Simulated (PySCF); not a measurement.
## Vertical ionisation from total energies

System: the fluoride-bridged dimer In2(μ-F)2(CH3)4 (C4H12F2In2), singlet, at a GFN2-xTB geometry (such geometries of metal compounds can be far from the true shape) (all electrons, no relativity). Level: PySCF with M062X/STO-3G. Sums are taken with unrounded values, so a last digit can differ.

Total energies at one geometry, open shells unrestricted:

```csv
state,E (Eh)
"charge +0, multiplicity 1",-11724.73245
"charge +1, multiplicity 2",-11724.45344
```

The neutral's highest filled level lies at -5.96 eV.

Q: Work out the vertical ionisation energy and compare with the orbital energy.

A: IP = E(+1) - E(0) = 0.27901 Eh × 27.2114 eV/Eh = 7.59 eV. The orbital estimate -ε(HOMO) = 5.96 eV lies 1.64 eV below this method's own energy difference; for the exact functional the two agree, and approximate functionals usually put the level too high, as happens here even with the large share of exact exchange in M06-2X. All are values of this method in this basis, for the states on which the SCF converged; none is measured.
